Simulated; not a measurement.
Rf II, 103 electrons, occupied as [Rn] 5f14 6d1 7s2 (the NIST ground configuration). Calculated with a radial shooting solver on a logarithmic mesh with Libxc functionals: scalar-relativistic Kohn-Sham, LDA (Slater exchange, Perdew-Wang correlation), spin-polarised, spherical densities, finite nucleus; open shells are filled with parallel spins first (spin-orbit coupling, left out, can overturn this in heavy ions); Fermi nuclear charge, rms radius 5.95 fm (estimated from 0.836 A^(1/3) + 0.57 fm).

Local quantities along the radius. ELF = 1/(1 + alpha^2) is the electron localisation function; alpha = (tau - tau_W)/tau_unif compares the Pauli kinetic energy density with that of the uniform gas (summed over spins); -r V(r) is the screened charge that the Kohn-Sham potential of spin up presents (atomic units); 4 pi r^2 rho is in e/bohr; r v_xc is r times the local exchange-correlation potential of spin up (hartree bohr). tau is taken from the large components.

| r (bohr) | ELF | alpha | -r V(r) | 4 pi r^2 rho | r v_xc |
|---|---|---|---|---|---|
| 0.0007768 | 1.000 | 0.01632 | 103.4 | 32.53 | -0.1245 |
| 0.001061 | 1.000 | 0.01991 | 103.2 | 46.28 | -0.1554 |
| 0.001462 | 0.999 | 0.02553 | 102.8 | 64.74 | -0.1933 |
| 0.001997 | 0.999 | 0.03441 | 102.4 | 86.92 | -0.2367 |
| 0.002728 | 0.998 | 0.04983 | 101.8 | 111.8 | -0.2857 |
| 0.003727 | 0.994 | 0.07915 | 101.0 | 135.7 | -0.3382 |
| 0.005132 | 0.980 | 0.1433 | 99.97 | 153.2 | -0.3920 |
| 0.007011 | 0.922 | 0.2907 | 98.62 | 157.2 | -0.4389 |
| 0.009578 | 0.709 | 0.6405 | 96.88 | 147.5 | -0.4771 |
| 0.01319 | 0.394 | 1.241 | 94.59 | 135.7 | -0.5167 |
| 0.01802 | 0.365 | 1.320 | 91.75 | 144.7 | -0.5863 |
| 0.02462 | 0.609 | 0.8021 | 88.19 | 181.8 | -0.7023 |
| 0.0339 | 0.750 | 0.5766 | 83.68 | 212.1 | -0.8234 |
| 0.04632 | 0.581 | 0.8498 | 78.37 | 192.6 | -0.8861 |
| 0.06327 | 0.349 | 1.366 | 72.09 | 168.3 | -0.9419 |
| 0.08644 | 0.593 | 0.8287 | 64.86 | 199.0 | -1.107 |
| 0.119 | 0.657 | 0.7218 | 56.59 | 194.2 | -1.224 |
| 0.1626 | 0.332 | 1.419 | 47.97 | 139.8 | -1.222 |
| 0.2222 | 0.608 | 0.8035 | 39.12 | 155.9 | -1.410 |
| 0.306 | 0.645 | 0.7415 | 30.46 | 124.7 | -1.464 |
| 0.418 | 0.291 | 1.562 | 22.91 | 63.34 | -1.309 |
| 0.5711 | 0.613 | 0.7945 | 16.22 | 59.49 | -1.431 |
| 0.7864 | 0.548 | 0.9088 | 10.54 | 42.57 | -1.439 |
| 1.074 | 0.473 | 1.056 | 6.669 | 23.36 | -1.331 |
| 1.468 | 0.484 | 1.032 | 4.281 | 11.24 | -1.194 |
| 2.005 | 0.283 | 1.594 | 2.921 | 4.124 | -1.000 |
| 2.761 | 0.285 | 1.586 | 2.187 | 1.608 | -0.8568 |
| 3.772 | 0.527 | 0.9466 | 1.798 | 0.6203 | -0.7205 |
| 5.154 | 0.292 | 1.558 | 1.501 | 0.1183 | -0.4922 |
| 7.097 | 0.011 | 9.412 | 1.237 | 0.006908 | -0.2364 |
| 9.696 | 0.000 | 175.9 | 1.073 | 0.0001049 | -0.07275 |

On this mesh the ELF has minima near r = 0.015, 0.063, 0.16, 0.42, 1.1, 2.4 bohr, which separate the shells, and maxima near 0.034 (0.75), 0.10 (0.69), 0.26 (0.71), 0.67 (0.63), 1.3 (0.50), 3.8 (0.53).

Self-consistent cycle (total energy in hartree, residual of the potential): 1: -38430.66966, 2e+01; 2: -38443.73797, 1e+01; 3: -38443.46999, 2e+00; 4: -38442.44066, 2e-01; 5: -38442.45892, 2e-01; 6: -38442.45776, 6e-03; 7: -38442.45898, 4e-03; 8: -38442.45896, 2e-04; 9: -38442.45898, 2e-04; 10: -38442.45898, 4e-05; 11: -38442.45898, 1e-05; 12: -38442.45898, 6e-07; 13: -38442.45898, 3e-08; 14: -38442.45898, 1e-08.

Cost: the run behind this needed 0.47 s of wall time on one thread (processor not recorded).
